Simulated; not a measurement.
`B[SiH2]CCl` + H₂O → `B[SiH2]O` + `CCl` at 298.15 K and 1 bar (formal hydrolysis of the Si–C bond).

Computed with an electronic-structure code on PBE0-D4/def2-TZVP structures; ΔE is electronic, products minus reactants. CCSD(T)/CBS is the MP2 limit (def2-TZVPP, def2-QZVPP) plus CCSD(T) − MP2 in def2-TZVPP, frozen cores. This one scheme is used for every species. Each species was taken in one conformer, which may not be the lowest. Close contacts that the SMILES don't draw, and that count in the energies: Cl···B 2.22 Å in `B[SiH2]CCl`.

```
     species  CCSD(T)/CBS energy (Eh)  H − E (kJ/mol)  S (J/(mol·K))
`B[SiH2]CCl`               -815.27148           192.7          324.0
         H₂O                -76.37941            66.4          188.7
  `B[SiH2]O`               -392.05150           149.3          299.9
       `CCl`               -499.63220           109.7          234.1
```

H − E and S are ideal-gas, rigid-rotor, harmonic terms from PBE0-D4/def2-TZVP, for one conformer and one mirror image of each species. 1 Eh = 2625.50 kJ/mol, R = 8.31446 J/(mol·K).

Task: By hand: ΔE, ΔH, ΔS and ΔG.

Result: ΔE = (-392.05150) + (-499.63220) − (-815.27148) − (-76.37941) = -0.03281 Eh = -86.1 kJ/mol. Δ(H − E) = 149.3 + 109.7 − 192.7 − 66.4 = -0.1, so ΔH = -86.2 kJ/mol. ΔS = 299.9 + 234.1 − 324.0 − 188.7 = 21.3 J/(mol·K). ΔG = -86.2 − 298.15 × (21.3)/1000 = -92.6 kJ/mol.

Task: By hand: the equilibrium constant, and the temperature at which ΔG would vanish if ΔH and ΔS stayed fixed.

Result: log₁₀ K = −ΔG/(RT ln 10) = 16.2. ΔH and −TΔS have one sign here, so there is no such temperature.

ΔH outweighs TΔS. A doubt of 5 kJ/mol in ΔE shifts log₁₀ K by 0.9 here. Other conformers and mirror images would add mixing entropy, several J/(mol·K) or more a flexible species. Modes under 60 cm⁻¹, often nearly free rotors, make the harmonic entropy too high. These are equilibria of isolated gas molecules and say nothing of rates. Largest T1 diagnostic: 0.012 (customary marks: 0.02 for closed shells, 0.045 for open ones).

Wall-clock times of runs on species here (3 to 10 atoms): PBE0-D4/def2-TZVPP single point (4 runs), 0.2 to 4.1 s each; CCSD(T)/def2-TZVPP single point (4 runs), 0.3 s to 1.9 min each; PBE0-D4/def2-TZVP relaxation (4 runs), 0.8 to 49 s each; CCSD(T)/def2-QZVPP single point (2 runs), 1.4 to 28 s each; MP2/def2-QZVPP single point (2 runs), 10 to 30 s each; PBE0-D4/def2-TZVP vibrational analysis (4 runs), 0.8 s to 2.9 min each. They ran on 2 threads of Arm Neoverse V2 (where recorded). Some hosts were shared with other jobs. The program was a development build.
